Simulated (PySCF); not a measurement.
Molecule: `InChI=1S/C5H6Ge/c1-3-5-6-4-2/h2H,6H2,1H3`.

Mapped SMILES: `[CH:1]#[C:2][GeH2:3][C:4]#[C:5][CH3:6]`. Hydrogens are named by the atom that carries them.

Geometry PBE0-D3(BJ)/def2-SVP throughout; GIAO in PySCF 2.14, gas phase, one conformer, non-relativistic; equivalent atoms averaged; basis pcSseg-1.

Question: How do the shifts δ (against TMS, GeMe4 at the same level) depend on the functional? (ppm; last column core-seconds on shared hosts with different chips, so compare them loosely; the GGAs took longer than the global hybrids here, which isn't the general rule, and the cause wasn't traced)

Answer: 
| functional | kind | C5 | C1 | C2 | C4 | C6 | Ge3 | H(Ge3) | H(C1) | H(C6) | core-s |
| --- | --- | --- | --- | --- | --- | --- | --- | --- | --- | --- | --- |
| HF | Hartree–Fock | 116.1 | 107.7 | 83.2 | 78.9 | 4.4 | -206.0 | 4.29 | 2.58 | 1.93 | 7.5 |
| LDA | LDA | 114.1 | 103.8 | 88.4 | 80.7 | 3.9 | -264.7 | 5.13 | 1.89 | 1.93 | 17 |
| PBE | GGA | 108.8 | 97.3 | 81.9 | 75.8 | 5.9 | -254.6 | 4.82 | 1.97 | 1.96 | 19 |
| BLYP | GGA | 107.6 | 94.7 | 81.1 | 75.0 | 5.7 | -263.9 | 4.77 | 1.92 | 1.97 | 20 |
| BP86 | GGA | 108.7 | 97.3 | 81.6 | 75.7 | 6.2 | -256.2 | 4.89 | 2.01 | 1.97 | 20 |
| OPBE | GGA | 104.5 | 93.7 | 78.2 | 73.2 | 7.4 | -238.7 | 4.68 | 2.08 | 1.99 | 20 |
| KT2 | GGA | 103.0 | 91.6 | 73.7 | 69.0 | 6.7 | -245.2 | 4.89 | 2.28 | 2.03 | 21 |
| KT3 | GGA | 100.2 | 88.1 | 72.3 | 68.0 | 7.4 | -242.3 | 4.61 | 2.20 | 2.03 | 22 |
| B97-D | GGA | 104.0 | 92.1 | 77.6 | 72.2 | 6.6 | -255.4 | 4.79 | 2.02 | 2.00 | 20 |
| B3LYP | global hybrid | 110.4 | 98.9 | 82.8 | 76.9 | 5.4 | -247.9 | 4.66 | 2.02 | 1.94 | 15 |
| PBE0 | global hybrid | 111.9 | 101.8 | 83.6 | 77.8 | 5.8 | -236.3 | 4.67 | 2.11 | 1.93 | 14 |
| mPW1PW91 | global hybrid | 111.6 | 101.4 | 83.2 | 77.7 | 6.0 | -235.3 | 4.65 | 2.11 | 1.93 | 16 |
| WP04 | global hybrid | 104.1 | 93.3 | 77.8 | 74.4 | 8.0 | -239.8 | 4.15 | 1.89 | 1.92 | 9 |
| B97-2 | global hybrid | 108.4 | 97.9 | 80.5 | 75.3 | 6.4 | -237.8 | 4.62 | 2.11 | 1.95 | 9.5 |
| BHandHLYP | global hybrid | 113.3 | 103.3 | 84.0 | 78.5 | 5.0 | -228.9 | 4.49 | 2.20 | 1.92 | 9.2 |
| CAM-B3LYP | range-separated hybrid | 113.2 | 102.8 | 85.4 | 79.0 | 4.4 | -243.6 | 4.58 | 2.08 | 1.86 | 14 |
| wB97X-D | range-separated hybrid | 112.5 | 102.8 | 83.3 | 77.7 | 5.6 | -237.2 | 4.57 | 2.14 | 1.86 | 13 |
| LC-wPBE | range-separated hybrid | 116.1 | 107.7 | 87.7 | 81.7 | 5.1 | -232.6 | 4.45 | 2.13 | 1.77 | 17 |

Question: Which nucleus moves most, in ppm?

Answer: Ge3 (germanium bonded to 2 C, 2 H): from -264.7 ppm with LDA to -206.0 ppm with HF. The smallest spread is 0.26 ppm, at H(C6). Proton shifts span only some 12 ppm, so a few tenths of a ppm matter as much there as several ppm in carbon.

Relativistic effects, spin–orbit coupling among them, are left out; they matter for Ge and for the light atoms bonded to it.
